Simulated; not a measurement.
System: N₄H, charge 1, multiplicity 1. It need not be the lowest isomer of its formula. 
Structure (B3LYP-D3(BJ)/def2-TZVP minimum search):
SMILES: N#N.N#[NH+]
```xyz
5

N      0.0000     0.0000    -2.3701
N      0.0000     0.0000    -1.2824
H      0.0000     0.0000     0.0000
N      0.0000     0.0000     1.2824
N      0.0000     0.0000     2.3701
```
Charge +1, spin multiplicity 1.

Parts of the frozen-core correlation energy in aug-cc-pVDZ (hartree). Frozen orbitals: 4; correlated occupied orbitals by spin: 10 and 10; virtual: 87 and 87. Spin-orbit coupling is left out. Non-relativistic.

```json
[
 {"term": "reference (HF)", "value": "-218.12945"},
 {"term": "MP2 opposite-spin", "value": "-0.47421"},
 {"term": "MP2 same-spin", "value": "-0.17064"},
 {"term": "CCSD correlation", "value": "-0.65090"},
 {"term": "(T)", "value": "-0.02806"},
 {"term": "T1 diagnostic", "value": "0.013"},
 {"term": "largest doubles amplitude", "value": "0.049"}
]
```
